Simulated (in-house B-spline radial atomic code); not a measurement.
Ionisation energies along the 17-electron series, configuration [Ne] 3s2 3p5, as differences of self-consistent energies. NIST's values go from ground level to ground level; the uncertainty of those that are theory runs from under 0.1 % in few-electron ions to several per cent in heavy many-electron ones. Computed with a radial B-spline atomic code at the basis-set limit: non-relativistic Hartree-Fock, average of the configuration, point nuclei.

This level leaves out relativity, spin-orbit splitting included, which matters for heavy ions.

```
  ion  configuration after  ionisation energy (eV)  IE/(q+1)² (eV)  -ε less Coulomb ΔSCF (eV)  tabulated value (eV)    tabulated kind  computed minus tabulated (eV)
Cf81+         [Ne] 3s2 3p4                 11129.8          1.6552                    0.90298                 11470  tabulated theory                           -340
Es82+         [Ne] 3s2 3p4                       ?               ?                          ?                     ?  tabulated theory                              ?
Fm83+         [Ne] 3s2 3p4                 11655.6          1.6519                    0.90336                 12020  tabulated theory                           -364
Md84+         [Ne] 3s2 3p4                 11923.0          1.6502                    0.90355                 12310  tabulated theory                           -387
No85+         [Ne] 3s2 3p4                 12193.4          1.6487                    0.90373                 12600  tabulated theory                           -407
Lr86+         [Ne] 3s2 3p4                 12466.9          1.6471                    0.90392                 12890  tabulated theory                           -423
Rf87+         [Ne] 3s2 3p4                       ?               ?                          ?                     ?  tabulated theory                              ?
Db88+         [Ne] 3s2 3p4                       ?               ?                          ?                     ?  tabulated theory                              ?
Sg89+         [Ne] 3s2 3p4                 13305.4          1.6426                    0.90444                 13800  tabulated theory                           -495
Bh90+         [Ne] 3s2 3p4                 13591.0          1.6412                    0.90461                 14100  tabulated theory                           -509
Hs91+         [Ne] 3s2 3p4                 13879.5          1.6398                    0.90478                 14400  tabulated theory                           -520
```

**Question.** Fill in the row of Es82+.

**Answer.** ionisation energy (eV): 11391.2; IE/(q+1)² (eV): 1.6535; -ε less Coulomb ΔSCF (eV): 0.90317; tabulated value (eV): 11740; computed minus tabulated (eV): -349.

**Question.** Fill in the row of Rf87+.

**Answer.** ionisation energy (eV): 12743.4; IE/(q+1)² (eV): 1.6456; -ε less Coulomb ΔSCF (eV): 0.9041; tabulated value (eV): 13190; computed minus tabulated (eV): -447.

**Question.** Fill in the row of Db88+.

**Answer.** ionisation energy (eV): 13022.9; IE/(q+1)² (eV): 1.6441; -ε less Coulomb ΔSCF (eV): 0.90427; tabulated value (eV): 13500; computed minus tabulated (eV): -477.

Timing: 22 timed runs behind this needed 0.03 to 0.08 s of wall time each (median 0.04 s), on one thread (processor not recorded).
